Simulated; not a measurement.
Values are calculated unless marked as measured or tabulated.
Question: The mean radii <r> (bohr) of the occupied orbitals of an atom or ion are listed with their occupations. Level of theory: scalar-relativistic Kohn-Sham, SCAN, spin-polarised, spherical densities, finite nucleus; meta-GGA in the generalised Kohn-Sham scheme; Fermi nuclear charge, rms radius of each element as measured or else 0.836 A^(1/3) + 0.57 fm (a radial shooting solver on a logarithmic mesh with Libxc functionals).

| orbital | occ. | <r> |
|---|---|---|
| 1s up | 1 | 0.01199 |
| 1s down | 1 | 0.01199 |
| 2s up | 1 | 0.04986 |
| 2s down | 1 | 0.04985 |
| 2p up | 3 | 0.04749 |
| 2p down | 3 | 0.04749 |
| 3s up | 1 | 0.1226 |
| 3s down | 1 | 0.1227 |
| 3p up | 3 | 0.1258 |

Name the element and its charge. Open shells, if any, are filled with parallel spins first.

Answer: Z = 100, fermium, charge +85: Fm85+ in [Ne] 3s2 3p3. The 1s radius gives Z: for a bare nucleus <r> = (2 gamma + 1)/(2Z) with gamma = sqrt(1 - (Z/c)^2), 0.01184 bohr for Z = 100, and screening makes it slightly larger (0.01199 here). The occupations add up to 15, and the charge is Z minus that.

Run time: the calculation behind this took 0.14 s of wall time on one thread (processor not recorded).
